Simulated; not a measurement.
Start from `[CH3][Al]([OH])[CH2]F` and change one atom or group to get `[CH3][Al]([NH2])[OH]`.

PBE0-D4/def2-TZVP geometries, multiplicity 1. Each molecule was computed in one conformer, which needn't be the lowest.

```csv
property,`[CH3][Al]([OH])[CH2]F`
size of the dipole moment (B3LYP/def2-TZVPP) / D,1.70
HOMO energy (PBE0/def2-TZVPP) / eV,-7.55
HOMO–LUMO gap (B3LYP/def2-TZVPP) / eV,6.90
HOMO–LUMO gap (PBE0/def2-TZVPP) / eV,7.36
HOMO–LUMO gap (ωB97M-V/def2-TZVPP) / eV,11.17
HOMO energy (PBE/def2-TZVPP) / eV,-6.11
```

Task: Give the same properties after the change, and the shifts. (An estimate is asked.)

Result: the program gave:
| property | `[CH3][Al]([NH2])[OH]` | shift |
| --- | --- | --- |
| size of the dipole moment (B3LYP/def2-TZVPP) / D | 1.82 | 0.12 |
| HOMO energy (PBE0/def2-TZVPP) / eV | -7.27 | 0.28 |
| HOMO–LUMO gap (B3LYP/def2-TZVPP) / eV | 6.83 | -0.07 |
| HOMO–LUMO gap (PBE0/def2-TZVPP) / eV | 7.41 | 0.05 |
| HOMO–LUMO gap (ωB97M-V/def2-TZVPP) / eV | 11.25 | 0.08 |
| HOMO energy (PBE/def2-TZVPP) / eV | -5.84 | 0.27 |

Dipoles are sizes alone; their direction can turn.

B3LYP here is the variant with VWN-RPA as its local correlation; programs differ in this.

Positive LUMOs are unbound, so they and the gaps depend on the basis.

Wall times of runs on species here (10 to 11 atoms): PBE0-D4/def2-TZVPP single point (2 runs), 2.7 to 2.8 s each on 2 to 4 threads; PBE0-D4/def2-TZVP vibrational analysis, 2.2 min on 2 threads. The processor was Intel Xeon Platinum 8259CL (where recorded). Some hosts were shared, and the program was a development build.
